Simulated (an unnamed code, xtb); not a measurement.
**Two isomers of C4H5FGeO**

Structure X is `Fc1occ[c]1[GeH3]`, a singlet and structure Y is `Fc1co[c]([GeH3])c1`, a singlet. Both are isolated molecules in the gas phase, relaxed with B3LYP/def2-SVP.

Task: Which of the two would you expect CCSD(T)/def2-SVP + ΔMP2/def2-TZVPP electronic energies to favour?

Result: Structure X; the calculation gives E(Y) − E(X) = +5.1 kcal/mol.

Level by level:

| level | geometry | E(Y) − E(X) (kcal/mol) | departure from the last row (kcal/mol) | job, with rough time for the two |
| --- | --- | --- | --- | --- |
| GFN2-xTB | GFN2-xTB | −0.1 | −5.1 | optimisation |
| HF/STO-3G | GFN2-xTB | +4.2 | −0.8 | single point, 0.54 s |
| r2SCAN-D4/def2-SVP | GFN2-xTB | +5.4 | +0.4 | single point, 3.3 s |
| B3LYP/def2-SVP | B3LYP/def2-SVP | +4.5 | −0.6 | optimisation, 52 s |
| HF/def2-SVP | B3LYP/def2-SVP | +6.5 | +1.5 | part of the CCSD(T) run |
| MP2/def2-SVP | B3LYP/def2-SVP | +6.2 | +1.1 | part of the CCSD(T) run |
| CCSD(T)/def2-SVP | B3LYP/def2-SVP | +6.0 | +0.9 | single point |
| CCSD(T)/def2-SVP + ΔMP2/def2-TZVPP | B3LYP/def2-SVP | +5.1 |  | single point, 59 s |

As drawn, both hold the same kinds of bond in the same numbers.

GFN2-xTB finds them nearly level. The largest departure from CCSD(T)/def2-SVP + ΔMP2/def2-TZVPP is that of GFN2-xTB, 5.1 kcal/mol. A small imaginary or near-zero mode remains, so no thermal terms are given. The last row adds to CCSD(T) the change of the MP2 difference between the two basis sets, here −0.9 kcal/mol.

The correlated steps freeze 15 core orbitals; the filled d shell of Ge is correlated, in a basis made for valence electrons. Codes used: unnamed code, xtb 6.7.1; the last row on 2 threads of Intel(R) Xeon(R) 6975P-C (Granite Rapids) on a shared host.
